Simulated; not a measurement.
# A basis-limit estimate, worked out

An elementary step of CH$_{7}$Al$_{2}$O$_{4}$, doublet (CH₅Al₂O₃ ([CH3][Al][O][Al]([OH])[OH]) + H₂O → AlH₃O₃ ([OH][Al]([OH])[OH]) + CH₄AlO ([CH3][Al][OH]); bonds formed: O2–H7; dative contacts that become bonds: Al1–O8; bonds broken: H7–O8). “Start” is the structure reached by relaxing down from the saddle towards the reactants; PBE0-D4/def2-TZVP structures. The saddle:

```xyz
14
angstrom
Al -0.5956 -1.2964 0.7772
O 0.5129 0.1822 0.4629
Al 0.7757 1.8371 0.2054
O -0.4949 2.9349 0.0610
O 2.3750 2.3556 0.1157
C -1.7543 -1.6429 -0.7734
H 1.2317 -0.7643 0.4921
O 1.1256 -2.0087 0.5626
H -1.4202 2.7008 0.0924
H 2.6143 3.2686 -0.0307
H -1.1671 -1.5932 -1.6969
H -2.5627 -0.9085 -0.8425
H -2.2180 -2.6315 -0.7190
H 1.5777 -2.4336 1.2932
```

Program: an electronic-structure code. Basis: def2-TZVPP and def2-QZVPP. Cores are frozen in the correlated methods; orbitals are unrestricted.

Energies in eV:

| quantity | saddle | start |
| --- | --- | --- |
| Hartree–Fock, triple zeta (X = 3) | -22466.35230 | -22467.24015 |
| Hartree–Fock, quadruple zeta (X = 4) | -22467.22454 | -22468.10982 |
| MP2 correlation, X = 3 | -35.46412 | -35.25228 |
| MP2 correlation, X = 4 | -38.25353 | -38.04277 |
| CCSD(T) correlation, X = 3 | -37.43268 | -37.25811 |

Q: Work out the barrier at the basis limit: extrapolate Hartree–Fock as E(X) = E∞ + A exp(−7.88 √X) and the MP2 correlation as E(X) = E∞ + B X^−2.97 (the exponents that Neese and Valeev fitted for def2-TZVPP and QZVPP), then add CCSD(T) − MP2 in triple zeta.

A: Each step is linear, so take the differences first (saddle − start): Hartree–Fock 0.88785 (X = 3) and 0.88528 (X = 4); MP2 correlation -0.21184 and -0.21076; CCSD(T) correlation -0.17457.
Two points give E∞ = E(4) + w [E(4) − E(3)], with w = 1/(exp(7.88 (2 − √3)) − 1) = 0.1377 for Hartree–Fock and w = 1/((4/3)^2.97 − 1) = 0.7407 for the correlation.
Hartree–Fock: 0.88528 + 0.1377 × (-0.00257) = 0.8849 eV.
MP2 correlation: -0.21076 + 0.7407 × 0.00108 = -0.2100 eV.
CCSD(T) − MP2: -0.17457 − (-0.21184) = 0.0373 eV.
Sum: 0.8849 + (-0.2100) + 0.0373 = 0.7122 eV, or 16.42 kcal/mol. Plain CCSD(T) in triple zeta gives 0.7133 eV, so the larger basis shifts the result by -0.0011 eV.

The T1 diagnostic stays at or below 0.014. ⟨S²⟩ of the unrestricted Hartree–Fock references: 0.75 (a pure state has 0.75).

Labels in which every atom is bracketed show which atoms are joined, not bond orders.

For scale, one of the runs: CCSD(T)/def2-TZVPP, 337 basis functions, launched by `dft run in.yaml --threads 4 --pin off --events-out ev --progress --plain --max-ram 46080MiB --backend cuda --devices 0, --max-vram 37GiB`. Time: 43 s of wall clock on 4 CPU threads of an AMD EPYC 7R13 and a share of one NVIDIA H100; the host was shared. Peak host memory: 0.91 GiB.
